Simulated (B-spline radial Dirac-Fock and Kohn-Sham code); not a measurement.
Ac⁶⁵⁺: scattering cross sections and density moments

System: Ac⁶⁵⁺, [Ar] 3d6.

Input of the calculation (task.json; shells as n, l, electrons):

```json
{"items": [{
  "Z": 89,
  "q": 65,
  "cfg": [[1, 0, 2], [2, 0, 2], [2, 1, 6], [3, 0, 2], [3, 1, 6], [3, 2, 6]],
  "A": 227,
  "rrms": 5.6697,
  "do": ["scatter"],
  "s": [0.0, 0.05, 0.1, 0.15, 0.2, 0.25, 0.3, 0.35, 0.4, 0.45, 0.5, 0.6, 0.7, 0.8, 0.9, 1.0, 1.1, 1.2, 1.4, 1.6, 1.8, 2.0, 2.5, 3.0, 3.5, 4.0, 5.0, 6.0],
  "pz": [0, 0.1, 0.15, 0.21, 0.31, 0.45, 0.65, 0.95, 1.4, 2.0, 2.9, 4.3, 6.2, 9.1, 13.0, 19.0, 28.0, 41.0, 59.0, 86.0, 130.0],
  "hv_scatter": [1000, 2000, 8047.8, 20000, 50000, 100000, 200000, 500000]
}]}
```

Command: `python xray_run.py task.json out`

Calculated with a radial B-spline solver, using Dirac-Fock orbitals of the configuration average with a finite nucleus.

```
Sum of ⟨r⟩                          : 2.488 bohr
Sum of ⟨r²⟩                         : 0.3677 bohr²
Sum of ⟨1/r⟩                        : 568.80 per bohr
Langevin diamagnetic susceptibility : -0.291 × 10⁻⁶ cm³/mol
Lamb shielding (α²/3)Σ⟨1/r⟩         : 10100 ppm
```

Coherent scattering is the Thomson cross section weighted by f₀², without anomalous dispersion; incoherent scattering is Klein-Nishina weighted by S. The Lamb formula is the non-relativistic shielding expression. Electron correlation is left out. A dash stands where the photon energy is too low for the impulse approximation behind that column.

| hν (keV) | coherent (b) | incoherent (b) | incoherent per electron (b) |
| --- | --- | --- | --- |
| 1 | 382.9 | – | – |
| 2 | 382.1 | – | – |
| 8.0478 | 365.7 | – | – |
| 20 | 293.6 | – | – |
| 50 | 130.1 | 4.919 | 0.205 |
| 100 | 51.26 | 7.092 | 0.295 |
| 200 | 16.80 | 7.655 | 0.319 |
| 500 | 3.344 | 6.385 | 0.266 |

Incoherent scattering overtakes coherent scattering between 200 and 500 keV.
